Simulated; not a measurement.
Reactions of BClFH5OSi2, SMILES `OB[Si](F)([SiH3])Cl`.

Isolated molecules relaxed with PBE0-D4/def2-TZVP; ΔE leaves out vibrations. CCSD(T)/CBS is the MP2 limit (def2-TZVPP, def2-QZVPP) plus CCSD(T) − MP2 in def2-TZVPP, frozen cores. This one scheme is used for every species. Functionals use def2-TZVPP. For Br, Ge outer-core shells are correlated without core-valence functions, which leaves a few kJ/mol of doubt a bond. Scalar relativity is left out up to krypton. One conformer a species, not always the lowest.

```csv
reaction,CCSD(T)/CBS(def2) (kcal/mol)
`OB[Si](F)([SiH3])Cl` + `[SiH3]CCBr` → `OBCCBr` + `F[Si]([SiH3])([SiH3])Cl`,-7.9
`OB[Si](F)([SiH3])Cl` + `N#CO` → `N#COBO` + `F[SiH]([SiH3])Cl`,-35.4
`OB[Si](F)([SiH3])Cl` + `OCO` → `OBOCO` + `F[SiH]([SiH3])Cl`,-35.7
`OB[Si](F)([SiH3])Cl` + `[CH3][Al]([SiH3])[Cl]` → `F[Si]([SiH3])(Cl)Cl` + `[CH3][Al]([SiH3])[BH]O`,21.9
`OB[Si](F)([SiH3])Cl` + `CS[SiH3]` → `CSBO` + `F[Si]([SiH3])([SiH3])Cl`,-9.1
`OB[Si](F)([SiH3])Cl` + `OCS` → `OBSCO` + `F[SiH]([SiH3])Cl`,?
`OB[Si](F)([SiH3])Cl` + `OB(F)F` → `F[Si](F)([SiH3])Cl` + `OBB(O)F`,-2.5
`OB[Si](F)([SiH3])Cl` + `OB(F)[SiH3]` → `F[Si]([SiH3])([SiH3])Cl` + `OBB(O)F`,?
`OB[Si](F)([SiH3])Cl` + H₂O → `O[Si](F)([SiH3])Cl` + `BO`,?
`OB[Si](F)([SiH3])Cl` + `[Cl][GeH3]` → `O[BH][GeH3]` + `F[Si]([SiH3])(Cl)Cl`,-11.4
```

Q: Fill in the missing values. (Estimate.)

A: The calculation gave: `OB[Si](F)([SiH3])Cl` + `OCS` → `OBSCO` + `F[SiH]([SiH3])Cl`: -25.4 kcal/mol; `OB[Si](F)([SiH3])Cl` + `OB(F)[SiH3]` → `F[Si]([SiH3])([SiH3])Cl` + `OBB(O)F`: -4.1 kcal/mol; `OB[Si](F)([SiH3])Cl` + H₂O → `O[Si](F)([SiH3])Cl` + `BO`: -32.6 kcal/mol.

Largest T1 diagnostic: 0.015, for `N#COBO`.

Wall-clock times of runs on species here (3 to 13 atoms): PBE0-D4/def2-TZVPP single point (25 runs), 0.2 to 6 s each; PBE0-D4/def2-TZVP vibrational analysis (20 runs), 0.8 s to 4.4 min each. They ran on 2 to 4 threads of various AMD EPYC, Arm Neoverse and Intel Xeon processors (where recorded). Some hosts were shared, so the times are rough. The program was a development build.
